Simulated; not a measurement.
The same ligand exchange along the group O, S, Se.

Isolated molecules relaxed with PBE0-D4/def2-TZVP; ΔE leaves out vibrations. CCSD(T)/CBS is the MP2 limit (def2-TZVPP, def2-QZVPP) plus CCSD(T) − MP2 in def2-TZVPP, frozen cores. This one scheme is used for every species. DFT in def2-TZVPP. For Se outer-core shells are correlated without core-valence functions, which leaves a few kJ/mol of doubt a bond. Scalar relativity is left out up to krypton. One conformer a species, not always the lowest.

```json
{"reaction": "`C[SiH](O)Cl` + NH₃ → `C[SiH](N)O` + HCl", "ωB97M-V (kJ/mol)": "50", "PBE0-D4 (kJ/mol)": "53"}
{"reaction": "`C[SiH](S)Cl` + NH₃ → `C[SiH](N)S` + HCl", "ωB97M-V (kJ/mol)": "50", "PBE0-D4 (kJ/mol)": "52"}
{"reaction": "`C[SiH](Cl)[SeH]` + NH₃ → `C[SiH](N)[SeH]` + HCl", "ωB97M-V (kJ/mol)": "49", "PBE0-D4 (kJ/mol)": "52"}
```

Task: Give the CCSD(T)/CBS values in the same order. (An estimate is asked.)

Result: Computed: 49, 49, 49 kJ/mol.

Largest T1 diagnostic: 0.010, for `C[SiH](N)O`.

Wall-clock times of runs on species here: PBE0-D4/def2-TZVP vibrational analysis (6 runs), 1.5 s to 2.5 min each. They ran on 2 to 4 threads of AMD EPYC 7R13 or Intel Xeon Platinum 8581C (where recorded). Some shared hosts; development build.
